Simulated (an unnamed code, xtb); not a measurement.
## Relative energy of two isomers of C4H6O3S

Structure I: `C[C@@H]1OC(=O)C[S@]1=O`, a singlet. Structure II: `O=CC1OCSCO1`, a singlet. Both are isolated molecules in the gas phase, relaxed with PBE-D3(BJ)/def2-SVP, each in the lowest conformer that the search found.

Task: Which of the two would you expect CCSD(T)/def2-SVP + ΔMP2/def2-TZVPP electronic energies to favour?

Result: Not settled: CCSD(T)/def2-SVP + ΔMP2/def2-TZVPP gives E(II) − E(I) = +11.8 kcal/mol, but this leans on the basis-set step: CCSD(T) alone gives −5.1 kcal/mol.

The same difference at several levels:

```
                             level             geometry  E(II) − E(I) (kcal/mol)  departure from the last row (kcal/mol)  job, with rough time for the two
                          GFN2-xTB             GFN2-xTB                     +20.4                                    +8.6                      optimisation
                         HF/STO-3G             GFN2-xTB                     −93.3                                  −105.1              single point, 0.48 s
                r2SCAN-D4/def2-SVP             GFN2-xTB                      +3.9                                    −7.9               single point, 4.7 s
               PBE-D3(BJ)/def2-SVP  PBE-D3(BJ)/def2-SVP                      +7.8                                    −3.9                optimisation, 47 s
                       HF/def2-SVP  PBE-D3(BJ)/def2-SVP                     −15.3                                   −27.1           part of the CCSD(T) run
                      MP2/def2-SVP  PBE-D3(BJ)/def2-SVP                      −1.2                                   −13.0           part of the CCSD(T) run
                  CCSD(T)/def2-SVP  PBE-D3(BJ)/def2-SVP                      −5.1                                   −16.9                      single point
CCSD(T)/def2-SVP + ΔMP2/def2-TZVPP  PBE-D3(BJ)/def2-SVP                     +11.8                                                       single point, 2 min
```

As drawn, II has 2 C–O in place of 1 C–C, 1 O=S. Structure I has a 5-membered ring, II a 6-membered ring.

HF/STO-3G, HF/def2-SVP, MP2/def2-SVP, CCSD(T)/def2-SVP put the two in the other order. The largest departure from CCSD(T)/def2-SVP + ΔMP2/def2-TZVPP is that of HF/STO-3G, 105.1 kcal/mol. The last row adds to CCSD(T) the change of the MP2 difference between the two basis sets, here +16.9 kcal/mol, a large step that makes the value less sure.

With thermal terms from frequencies at re-optimised GFN2-xTB minima (ideal gas, soft modes damped towards free rotors, one conformer each, 298.15 K, 1 atm): the zero-point term adds −0.1 kcal/mol; ΔH is +11.5 and ΔG +11.8 kcal/mol.

The correlated steps freeze 12 core orbitals. Mirror images aren't counted in ΔG. Codes used: unnamed code, xtb 6.7.1; the last row on 4 threads of Arm Neoverse V1 on a shared host.
